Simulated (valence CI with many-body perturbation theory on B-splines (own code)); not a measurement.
Lr88+: calculated level list

Calculated by configuration interaction combined with many-body perturbation theory (CI+MBPT): five valence electrons over a frozen Dirac-Fock core [Ne], radial functions for each j: 9 s, 9 p, 8 d, 6 f, 3 g, 1 h, with the one-electron correlation potential Σ1 (screened to all orders), the two-electron term Σ2, the three-electron term Σ3, Breit, model QED; selected single and double excitations, second order for the rest, scaled by the run's own slope (own B-spline code, finite nucleus).

No measured spectrum was set against this ion. As an estimate, large intervals hold to a few tenths of a per cent, small ones and those within an open d or f shell to about a per cent. Among the levels kept, up to 1300 cm⁻¹ of a level comes from second order outside the variational space, and about a tenth of that is noise between levels of different J, which matters for small intervals.

Levels 1 to 34 of 34, with energies above the lowest level, (3s^2 3p1/2^2 3p3/2) J=3/2. "Leading %" is the weight of the configuration and term that name the level; weights of strongly mixed levels are sums over their largest components and can fall short, so below about 35 % the name and the second component can differ from the true leading terms, or belong to a minority configuration. In the jj column 3d3/2^4 stands for four electrons in 3d with j = 3/2. Lifetimes count E1, E2, E3, M1 and M2 decay at the calculated energies, and are blank where another channel may lead or the interval is too uncertain; long ones can be off by a factor of two.

| No. | Configuration | Term | J | E (eV) | Leading % | Lifetime | Leading jj | Second component |
| --- | --- | --- | --- | --- | --- | --- | --- | --- |
| 1 | 3s²3p³ | ²P° | 3/2 | 0.0 | 49 |  | 3s^2 3p1/2^2 3p3/2 (100 %) | 28 % 3s²3p³ ²D° |
| 2 | 3s²3p²3d | ²D | 3/2 | 353.9 | 43 | 35.3 ps | 3s^2 3p1/2^2 3d3/2 (100 %) | 32 % 3s²3p²3d ⁴F |
| 3 | 3s²3p²3d | ²D | 5/2 | 747.4 | 37 | 558 fs | 3s^2 3p1/2^2 3d5/2 (100 %) | 18 % 3s²3p²3d ⁴D |
| 4 | 3s²3p³ | ⁴S° | 3/2 | 1848.5 | 55 | 18.2 ps | 3s^2 3p1/2 3p3/2^2 (100 %) | 44 % 3s²3p³ ²D° |
| 5 | 3s²3p³ | ²D° | 5/2 | 1864.1 | 100 | 27.8 ps | 3s^2 3p1/2 3p3/2^2 (100 %) |  |
| 6 | 3s²3p³ | ²P° | 1/2 | 1888.6 | 100 | 29.6 ps | 3s^2 3p1/2 3p3/2^2 (100 %) |  |
| 7 | 3s3p⁴ | ⁴P | 5/2 | 2153.6 | 62 | 151 fs | 3s 3p1/2^2 3p3/2^2 (92 %) | 30 % 3s3p⁴ ²D |
| 8 | 3s²3p²3d | ⁴F | 3/2 | 2183.7 | 23 | 169 fs | 3s^2 3p1/2 3p3/2 3d3/2 (62 %) | 20 % 3s3p⁴ ²P |
| 9 | 3s²3p²3d | ⁴F | 5/2 | 2195.2 | 47 | 19.0 ps | 3s^2 3p1/2 3p3/2 3d3/2 (97 %) | 41 % 3s²3p²3d ²F |
| 10 | 3s3p⁴ | ²S | 1/2 | 2196.0 | 32 | 139 fs | 3s^2 3p1/2 3p3/2 3d3/2 (51 %) | 31 % 3s²3p²3d ⁴D |
| 11 | 3s²3p²3d | ⁴D | 1/2 | 2204.1 | 48 | 540 fs | 3s^2 3p1/2 3p3/2 3d3/2 (71 %) | 19 % 3s3p⁴ ²S |
| 12 | 3s²3p²3d | ⁴D | 3/2 | 2206.5 | 23 | 131 fs | 3s^2 3p1/2 3p3/2 3d3/2 (76 %) | 22 % 3s²3p²3d ²D |
| 13 | 3s²3p²3d | ²G | 7/2 | 2211.9 | 58 | 105 ps | 3s^2 3p1/2 3p3/2 3d3/2 (100 %) | 25 % 3s²3p²3d ²F |
| 14 | 3s²3p²3d | ²D | 5/2 | 2264.1 | 37 | 14.5 fs | 3s^2 3p1/2 3p3/2 3d3/2 (95 %) | 24 % 3s²3p²3d ²F |
| 15 | 3s²3p²3d | ²P | 1/2 | 2287.5 | 32 | 9.60 fs | 3s^2 3p1/2 3p3/2 3d3/2 (78 %) | 25 % 3s²3p²3d ⁴P |
| 16 | 3s²3p²3d | ²D | 3/2 | 2295.0 | 22 | 6.36 fs | 3s^2 3p1/2 3p3/2 3d3/2 (62 %) | 21 % 3s3p⁴ ²P |
| 17 | 3s3p³3d | ⁴D° | 5/2 | 2502.6 | 28 | 3.38 ps | 3s 3p1/2^2 3p3/2 3d3/2 (97 %) | 15 % 3s3p³3d ⁶D° |
| 18 | 3s3p³3d | ⁴D° | 3/2 | 2505.0 | 29 | 701 fs | 3s 3p1/2^2 3p3/2 3d3/2 (96 %) | 18 % 3s3p³3d ⁶D° |
| 19 | 3s3p³3d | ⁴P° | 1/2 | 2510.3 | 47 | 3.26 ps | 3s 3p1/2^2 3p3/2 3d3/2 (99 %) | 23 % 3s3p³3d ⁶D° |
| 20 | 3s3p³3d | ²F° | 7/2 | 2520.2 | 28 | 4.23 ps | 3s 3p1/2^2 3p3/2 3d3/2 (99 %) | 22 % 3s3p³3d ⁴F° |
| 21 | 3s3p³3d | ²D° | 3/2 | 2542.3 | 19 | 124 fs | 3s 3p1/2^2 3p3/2 3d3/2 (79 %) | 11 % 3s3p³3d ⁴D° |
| 22 | 3s²3p3d² | ⁴G° | 5/2 | 2544.7 | 31 | 221 fs | 3s^2 3p1/2 3d3/2^2 (62 %) | 23 % 3s²3p3d² ²F° |
| 23 | 3s3p³3d | ⁴D° | 1/2 | 2562.6 | 36 | 48.8 fs | 3s 3p1/2^2 3p3/2 3d3/2 (78 %) | 25 % 3s3p³3d ²P° |
| 24 | 3s²3p²3d | ⁴D | 7/2 | 2567.7 | 48 | 26.7 ps | 3s^2 3p1/2 3p3/2 3d5/2 (100 %) | 36 % 3s²3p²3d ⁴F |
| 25 | 3s²3p²3d | ²G | 9/2 | 2585.3 | 66 | 320 ps | 3s^2 3p1/2 3p3/2 3d5/2 (100 %) | 34 % 3s²3p²3d ⁴F |
| 26 | 3s3p³3d | ²F° | 5/2 | 2586.7 | 19 | 12.7 fs | 3s 3p1/2^2 3p3/2 3d3/2 (64 %) | 18 % 3s²3p3d² ⁴G° |
| 27 | 3s²3p²3d | ²P | 3/2 | 2589.1 | 48 | 659 fs | 3s^2 3p1/2 3p3/2 3d5/2 (99 %) | 22 % 3s²3p²3d ⁴P |
| 28 | 3s²3p²3d | ²F | 5/2 | 2594.4 | 41 | 776 fs | 3s^2 3p1/2 3p3/2 3d5/2 (100 %) | 24 % 3s²3p²3d ²D |
| 29 | 3s²3p²3d | ⁴P | 5/2 | 2617.1 | 41 | 273 fs | 3s^2 3p1/2 3p3/2 3d5/2 (99 %) | 39 % 3s²3p²3d ²D |
| 30 | 3s²3p²3d | ²F | 7/2 | 2623.5 | 69 | 326 fs | 3s^2 3p1/2 3p3/2 3d5/2 (99 %) | 17 % 3s²3p²3d ⁴F |
| 31 | 3s²3p²3d | ²D | 3/2 | 2637.5 | 59 | 458 fs | 3s^2 3p1/2 3p3/2 3d5/2 (100 %) | 24 % 3s²3p²3d ²P |
| 32 | 3s²3p²3d | ²P | 1/2 | 2641.0 | 54 | 359 fs | 3s^2 3p1/2 3p3/2 3d5/2 (99 %) | 38 % 3s²3p²3d ²S |
| 33 | 3s²3p3d² | ²P° | 1/2 | 2646.7 | 39 | 9.97 fs | 3s^2 3p1/2 3d3/2^2 (78 %) | 28 % 3s²3p3d² ⁴D° |
| 34 | 3s²3p3d² | ²D° | 3/2 | 2656.1 | 33 | 6.48 fs | 3s^2 3p1/2 3d3/2^2 (77 %) | 24 % 3s²3p3d² ⁴F° |

The ionisation energy to 3s²3p² ³P0 of the next ion comes out as 13276 eV (NIST: 13300 ± 300 eV (theoretical)). All 34 levels together are meant to be complete up to 2743.0 eV.

The calculation behind this took 30 s of wall time on one thread of Arm Neoverse V2. The host was shared, so the time is rough.
